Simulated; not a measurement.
Someone proposes this structure and relaxes it. C3H6Cl (intended: SMILES C[C](C)Cl), torsions set: C1-C2-C3-H8 = 60 deg, H5-C1-C2-C3 = 180 deg.

```xyz
10

C     -1.0227     0.7416    -0.3870
C      0.1619     0.2974     0.3872
C      0.8090    -1.0256     0.2050
Cl     1.1236     1.5290     1.0985
H     -1.3468     1.7528    -0.1006
H     -0.7863     0.7545    -1.4483
H     -1.8669     0.0716    -0.2168
H      1.1689    -1.1446    -0.8193
H      0.1111    -1.8515     0.3938
H      1.6480    -1.1251     0.8876
```
Charge 0, spin multiplicity 2.

The numbers are results of PBE-D3(BJ)/def2-TZVP, unrestricted, not measurements.

After 9 energy evaluations the energy has fallen by 1.55 kcal/mol and the intended bonds are there. The end point (Cs): minimum. The set torsions now read 80, 160°.

Final geometry:
Bond lengths (Å): C1–C2 1.485, C1–H5 1.099, C1–H6 1.110, C1–H7 1.100, C2–C3 1.485, C2–Cl4 1.737, C3–H8 1.110, C3–H9 1.100, C3–H10 1.099; angles (°): C2–C1–H5 111.6, C2–C1–H6 112.1, C2–C1–H7 110.1, H5–C1–H6 107.0, H5–C1–H7 108.7, H6–C1–H7 107.2, C1–C2–C3 123.0, C1–C2–Cl4 116.1, C3–C2–Cl4 116.1, C2–C3–H8 112.1, C2–C3–H9 110.1, C2–C3–H10 111.6, H8–C3–H9 107.2, H8–C3–H10 107.0, H9–C3–H10 108.7.

At the end point <S²> = 0.75. Bonds are judged by distance (1.2 times the sum of covalent radii, 1.32 for bridging hydrogen, 1.5 where pieces are held stiffly; atoms across a flat four-ring of two O, N, S or halogen bridges, and doubly bridged s-block atoms, are not joined).
